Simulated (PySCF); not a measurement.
B2H6, neutral, multiplicity 1. Atoms are numbered in the order given.

```xyz
8

B      0.0000     0.0000     0.8791
B      0.0000     0.0000    -0.8791
H      0.9741     0.0000     0.0000
H      0.0000     1.0363     1.4565
H      0.0000    -1.0363     1.4565
H     -0.9741     0.0000     0.0000
H      0.0000     1.0363    -1.4565
H      0.0000    -1.0363    -1.4565
```

The structure is a stationary point at B3LYP-D3(BJ)/def2-TZVP. The isomer is the one that the SMILES or the coordinates give; other isomers of the formula were not compared.

Computed with B3LYP/pcSseg-2 (PySCF).

GIAO shieldings, no solvent; atoms alike by connectivity are averaged. δ = σ(ref) − σ: ¹¹B against BF3 (σ = 86.3 ppm); ¹H against TMS (σ = 31.68 ppm), references at their B3LYP-D3(BJ)/def2-TZVP geometries, non-relativistic.

**Question.** Estimate the chemical shifts. (An estimate is asked for; the answer gives what the named calculation found.)

**Answer.** 
| nucleus | atoms | count | δ (ppm) |
|---|---|---|---|
| ¹¹B | B1, B2 | 2 | 7.5 |
| ¹H | H4, H5, H7, H8 | 4 | 4.43 |
| ¹H | H3, H6 | 2 | -0.81 |
